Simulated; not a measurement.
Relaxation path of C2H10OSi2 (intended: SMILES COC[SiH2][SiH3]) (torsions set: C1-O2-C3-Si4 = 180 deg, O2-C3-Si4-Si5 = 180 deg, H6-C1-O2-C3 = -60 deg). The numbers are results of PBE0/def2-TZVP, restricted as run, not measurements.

SMILES: COC[SiH2][SiH3]
```xyz
15

C      2.4576    -0.1307    -1.3913
O      1.2159     0.5145    -1.2230
C      0.4974    -0.1242    -0.1919
Si    -1.1438     0.7385     0.0216
Si    -2.3001    -0.2579     1.6519
H      3.0624    -0.0921    -0.4579
H      2.3222    -1.1840    -1.7241
H      3.0270     0.3997    -2.1818
H      1.0422    -0.0581     0.7762
H      0.2886    -1.1879    -0.4447
H     -1.9036     0.6658    -1.2350
H     -0.9134     2.1464     0.3772
H     -1.5350    -0.1840     2.9052
H     -2.5240    -1.6670     1.2965
H     -3.5933     0.4210     1.8211
```
Charge 0, spin multiplicity 1.

Energy above the end point at the optimiser's evaluations (trial steps that it rejected included):

```tsv
evaluation	kcal/mol
1	3.62
2	0.22
3	0.02
4	0.01
5	0.00
6	0.00
7	0.00
8	0.00
```

Distances along the way (Å):

| evaluation | Si4–Si5 | C3–Si4 | Si5–H13 |
|---|---|---|---|
| 1 | 2.23 | 1.87 | 1.47 |
| 2 | 2.32 | 1.88 | 1.48 |
| 3 | 2.34 | 1.89 | 1.49 |
| 5 | 2.34 | 1.89 | 1.49 |
| 6 | 2.34 | 1.89 | 1.49 |
| 8 | 2.34 | 1.89 | 1.49 |

Outcome: the intended bonds are there; minimum (Cs). Another start of this set ends 0.35 kcal/mol lower at this level (same bonds; that end against this one: another conformation, O–C–Si–Si torsions 52° against 180°; C1).
